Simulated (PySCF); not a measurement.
**Computed properties of GeHCl, SMILES [Cl][GeH]**

GeHCl, SMILES [Cl][GeH] (connectivity only; charge and spin as stated), neutral, multiplicity 1. Geometry optimised at ωB97X-D3(BJ)/def2-TZVP. Other conformers were not sampled. All values are computed for the isolated molecule unless a solvent is named; none is compared with measurement here.

**Structure.** The optimised structure has Cs symmetry. All 3 harmonic modes at ωB97X-D3(BJ)/def2-TZVP (PySCF) are real, so it is a minimum.

**Vibrations.** The strongest infrared lines (harmonic, unscaled, degenerate partners summed) lie at 1951 cm⁻¹ (372 km/mol, H 99 %), 413 cm⁻¹ (80 km/mol, Cl 67 %, Ge 33 %), 752 cm⁻¹ (26 km/mol, H 97 %). The softest mode is at 413 cm⁻¹ and the zero-point energy is 4.5 kcal/mol.

**Electronic structure.** CAM-B3LYP/def2-TZVPD (PySCF) places the frontier levels at -8.48 and -2.06 eV, a gap of 6.42 eV, and gives a dipole moment of 1.85 D and a mean polarisability of 48.6 bohr³.

**Excitations.** TDA-B3LYP/def2-TZVPD (PySCF) has S1 at 2.80 eV (444 nm, f = 0.014, weak); the most intense of the 10 singlets computed lies at 6.34 eV (f = 0.13). T1 (TDA) is at 1.82 eV, 0.98 eV under S1.

**NMR.** GIAO shifts at PBE0/pcSseg-2 (PySCF) (non-relativistic, atoms alike by connectivity averaged): ¹H at 11.0 ppm against TMS. The hydrogen is bonded to Ge, whose spin–orbit effect on the shift is left out.
